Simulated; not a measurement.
Reactions of ClFH$_{3}$NSi, SMILES `N[SiH](F)Cl`.

Program: an electronic-structure code. Geometries: PBE0-D4/def2-TZVP. ΔE: electronic, gas phase. CCSD(T)/CBS adds triple-zeta CCSD(T) − MP2 to the extrapolated MP2 energy (def2 sets, frozen cores). This one scheme is used for every species. Functionals use def2-TZVPP. No spin–orbit coupling; open shells (•) take unrestricted orbitals. For Br, Ge outer-core shells are correlated without core-valence functions, which leaves a few kJ/mol of doubt a bond. Scalar relativity is left out up to krypton. Each species was taken in one conformer, which may not be the lowest. Close contacts that the SMILES don't draw, and that count in the energies: S···B 2.11 Å in `BCS[SiH](F)Cl`.

```tsv
reaction	PBE0-D4 (eV)	CCSD/CBS(def2) (eV)	CCSD(T)/CBS(def2) (eV)
`N[SiH](F)Cl` + `[NH2][GeH2][NH2]` → `[NH2][GeH2][NH][SiH](N)F` + HCl	0.18	0.16	0.14
`N[SiH](F)Cl` + H–F → `F[SiH](F)Cl` + NH₃	-0.76	-0.81	-0.80
`N[SiH](F)Cl` + `N=CO` → `N[SiH](F)/N=C/O` + HCl	0.42	0.40	0.40
`N[SiH](F)Cl` + CH₃SH → `CS[SiH](F)Cl` + NH₃	0.01	0.11	0.06
`N[SiH](F)Cl` + `[SiH3]`• → `N[Si](F)Cl`• + SiH₄	0.14	0.20	0.18
`N[SiH](F)Cl` + `F[C](F)F`• → `N[Si](F)Cl`• + trifluoromethane	-0.57	-0.54	-0.56
`N[SiH](F)Cl` + `BCS` → `BCS[SiH](F)Cl` + NH₃	-0.33	-0.09	-0.21
`N[SiH](F)Cl` + NH₃ → `N[SiH](N)Cl` + H–F	0.80	0.84	0.82
`N[SiH](F)Cl` + `N[SiH2]S` → `N[SiH2]S[SiH](N)F` + HCl	0.24	0.33	0.29
`N[SiH](F)Cl` + HBr → `N[SiH](Cl)Br` + H–F	0.48	0.56	0.53
```

Largest T1 diagnostic: 0.015, for `[SiH3]`•.

Wall-clock times of runs on species here (2 to 14 atoms): PBE0-D4/def2-TZVPP single point (23 runs), 0.15 to 7 s each on 2 to 4 threads, plus one NVIDIA H100 GPU for 2 of the runs; PBE0-D4/def2-TZVP vibrational analysis (20 runs), 1.2 s to 4.2 min each on 2 to 4 threads. They ran on various AMD EPYC, Arm Neoverse and Intel Xeon processors (where recorded). Some hosts and some GPUs were shared with other jobs. The program was a development build.
